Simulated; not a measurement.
Effect of the nuclear size on neutral berkelium, [Rn] 5f9 7s2. Method: Dirac Kohn-Sham, relativistic LDA (MacDonald-Vosko exchange, VWN5 correlation), spin-unpolarised, spherical densities, finite nucleus; open shells fill j = l - 1/2 first; Fermi nuclear charge, rms radius 5.82 fm; computed with a radial shooting solver on a logarithmic mesh with Libxc functionals. The rms radius is varied about that value; shifts are against it.

rms radius (fm)  total energy shift (eV)  density at nucleus (e/bohr^3)  1s1/2 shift (meV)  2s1/2 shift (meV)  6s1/2 shift (meV)  6p1/2 shift (meV)  7s1/2 shift (meV)  5f7/2 shift (meV)  7p1/2 (empty) shift (meV)
4.7918                              -190                       1.05e+07             -71700             -12800              -41.3              0.563              -1.97               5.99                       1.29
5.5013                             -59.6                      9.611e+06             -22500              -4010              -13.0              0.174             -0.619               1.88                      0.404
5.8153                                 0                      9.275e+06              0.000              0.000              0.000              0.000              0.000              0.000                      0.000
6.3503                               104                      8.765e+06              39400               7010               22.7             -0.297               1.08              -3.29                     -0.705
6.4666                               127                      8.663e+06              48200               8560               27.7             -0.361               1.32              -4.02                     -0.861

Slopes of the eigenvalues against <r^2> in GHz/fm^2, as finite differences over the two radii next to the reference (eigenvalue slopes, not the field-shift constants of lines): 1s1/2 1490000, 2s1/2 265000, 6s1/2 856, 6p1/2 -11.3, 7s1/2 40.9, 5f7/2 -124, 7p1/2 (empty) -26.6.

Run times: 5 timed runs behind this took 0.21 to 0.22 s of wall time each (median 0.21 s), on one thread (processor not recorded).
